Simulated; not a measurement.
Results of a calculation; reference values are marked as such.
Ra71+, 17 electrons, occupied as [Ne] 3s2 3p5.

Level of theory: Dirac Kohn-Sham, exchange-only PBE, spin-unpolarised, spherical densities, finite nucleus; open shells fill j = l - 1/2 first; Fermi nuclear charge, rms radius 5.7211 fm (a radial shooting solver on a logarithmic mesh with Libxc functionals).

Energy parts (eV):
| part | energy |
|---|---|
| total | -515326.45 |
| kinetic | 643764.99 |
| electron-nucleus | -1200849.45 |
| Hartree | 47719.05 |
| exchange | -5961.04 |

Orbitals (lengths in bohr, moments of r in powers of bohr):
| orbital | occ. | eigenvalue (eV) | <r> |
|---|---|---|---|
| 1s1/2 | 2 | -110025.0 | 0.01457 |
| 2s1/2 | 2 | -25005.85 | 0.05994 |
| 2p1/2 | 2 | -24375.54 | 0.04877 |
| 2p3/2 | 4 | -21245.99 | 0.05818 |
| 3s1/2 | 2 | -9893.226 | 0.1476 |
| 3p1/2 | 2 | -9654.777 | 0.1378 |
| 3p3/2 | 3 | -8822.969 | 0.1521 |

The highest occupied level is 3p3/2 at -8823.0 eV. Summed over all electrons, <r^2> = 0.2066 bohr^2, which gives a Langevin (diamagnetic) susceptibility term of -0.164 x 10^-6 cm^3/mol. For comparison, the ionisation energy in NIST's Atomic Spectra Database is 8880 eV (theoretical). In exact Kohn-Sham theory the highest level is minus the ionisation energy, but local and semilocal functionals leave it too shallow, through self-interaction and a potential that decays too fast; potentials with the right tail come closer.

Beside tabulated values, note that spin-unpolarised runs miss the spin-polarisation part of the exchange energy of open shells.

Cost: the calculation behind this took 0.04 s of wall time on one thread (processor not recorded).
